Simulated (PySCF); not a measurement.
Molfile (atoms numbered from 1):
```
C7H8N2
     RDKit          3D

 17 17  0  0  0  0  0  0  0  0999 V2000
    3.5113   -0.1561   -0.0179 C   0  0  0  0  0  0  0  0  0  0  0  0
    2.1549    0.2706    0.1479 N   0  0  0  0  0  0  0  0  0  0  0  0
    1.2312   -0.5943    0.0926 C   0  0  0  0  0  0  0  0  0  0  0  0
   -0.1918   -0.2410    0.2564 C   0  0  0  0  0  0  0  0  0  0  0  0
   -0.5862    1.0832    0.4905 C   0  0  0  0  0  0  0  0  0  0  0  0
   -1.9403    1.3518    0.6380 C   0  0  0  0  0  0  0  0  0  0  0  0
   -2.8479    0.2959    0.5474 C   0  0  0  0  0  0  0  0  0  0  0  0
   -2.3517   -0.9863    0.3113 C   0  0  0  0  0  0  0  0  0  0  0  0
   -1.0582   -1.2542    0.1687 N   0  0  0  0  0  0  0  0  0  0  0  0
    4.0966    0.1246    0.8733 H   0  0  0  0  0  0  0  0  0  0  0  0
    3.9669    0.3850   -0.8636 H   0  0  0  0  0  0  0  0  0  0  0  0
    3.6262   -1.2447   -0.1893 H   0  0  0  0  0  0  0  0  0  0  0  0
    1.4126   -1.6737   -0.0806 H   0  0  0  0  0  0  0  0  0  0  0  0
    0.1822    1.8557    0.5493 H   0  0  0  0  0  0  0  0  0  0  0  0
   -2.2883    2.3710    0.8222 H   0  0  0  0  0  0  0  0  0  0  0  0
   -3.9217    0.4597    0.6573 H   0  0  0  0  0  0  0  0  0  0  0  0
   -3.0373   -1.8379    0.2349 H   0  0  0  0  0  0  0  0  0  0  0  0
  1  2  1  0
  2  3  2  0
  3  4  1  0
  4  5  2  0
  5  6  1  0
  6  7  2  0
  7  8  1  0
  8  9  2  0
  9  4  1  0
  1 10  1  0
  1 11  1  0
  1 12  1  0
  3 13  1  0
  5 14  1  0
  6 15  1  0
  7 16  1  0
  8 17  1  0
M  END
```

- NMR shieldings at PBE0/pcSseg-1/GIAO
- geometry: PBE0-D3(BJ)/def2-SVP
- run in PySCF 2.14.0 with density-fitted response routines
- one conformer, one averaged value for each set of equivalent atoms, relativity neglected, in vacuum

Chemical shifts δ = σref − σ; $^{13}$C and $^{1}$H against TMS; $^{15}$N against NH3, all at this level.

```tsv
atoms	nucleus	count	δ (ppm)
C1	$^{13}$C	1	?
C8	$^{13}$C	1	154.8
H16	$^{1}$H	1	7.18
C4	$^{13}$C	1	159.7
C3	$^{13}$C	1	?
N2	$^{15}$N	1	383.0
H13	$^{1}$H	1	8.27
H14	$^{1}$H	1	?
H15	$^{1}$H	1	7.77
C7	$^{13}$C	1	?
H17	$^{1}$H	1	8.74
C5	$^{13}$C	1	126.8
C6	$^{13}$C	1	?
N9	$^{15}$N	1	361.9
H10/H11/H12	$^{1}$H	3	3.75
```

Estimate the values marked ?.

Answers


- C3: 170.2 ppm, C=N carbon
- C6: 141.2 ppm, aromatic CH
- C7: 129.5 ppm, aromatic CH; the aromatic region
- C1: 51.0 ppm, methyl carbon bonded to N; the inductive effect lowers its shielding
- H14: 8.44 ppm, hydrogen on an aromatic CH; ring-current deshielding

Shifts are as computed. Against solution values, carbons near 30 ppm lie about +2 ppm off and those near 130 ppm about +5 ppm. Of 1211 compounds with measured shifts, 218 miss one by over three times the rms of a fit or turn the order of signals round; such compounds aren't used in these exercises. Experimental scales use liquid or dissolved standards, which lie at an offset from isolated NH3 (liquid NH3: subtract about 20 ppm). Unscaled 15N shifts of sp2 nitrogen come out 20 to 40 ppm too high even then.

Run time: the PBE0/pcSseg-1 NMR shielding run behind this (17 atoms in its input) took 34 s of wall time on one thread (processor not recorded).
